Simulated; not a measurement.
Results of a calculation; reference values are marked as such.
Polarisability of the dubnium ion Db+, [Rn] 5f14 6d2 7s2, at imaginary frequency. Code: a radial shooting solver on a logarithmic mesh with Libxc functionals. Model: non-relativistic Kohn-Sham, exchange-only LDA, spin-polarised, spherical densities, point nucleus; open shells are filled with parallel spins first (spin-orbit coupling, left out, can overturn this in heavy ions); relativity is left out, which matters for an element this heavy. Response by self-consistent Sternheimer equations with the Hartree and adiabatic exchange-only LDA kernel.

w (hartree)  alpha1(iw) (bohr^3)
0.00266                    76.18
0.0143                     75.68
0.0360                     73.05
0.0697                     65.98
0.118                      53.79
0.186                      39.30
0.280                      26.56
0.413                      17.38
0.605                      11.30
0.892                      7.294
1.35                       4.547
2.12                       2.624
3.59                       1.331
6.94                      0.5293
17.5                      0.1228

Static values: alpha1 = 76.19 bohr^3 (11.29 angstrom^3; uncoupled 159.6). C6 = 900.7, triple-dipole C9 = 47390 atomic units. One-pole (London) frequency 4 C6 / (3 alpha1^2) = 0.207 hartree, against 0.343 for minus the highest occupied eigenvalue. The dipole shielding factor is 0.990, as the force sum rule N/Z = 0.990 demands.

Timing: the calculation behind this took 2.6 s of wall time on one thread (processor not recorded).
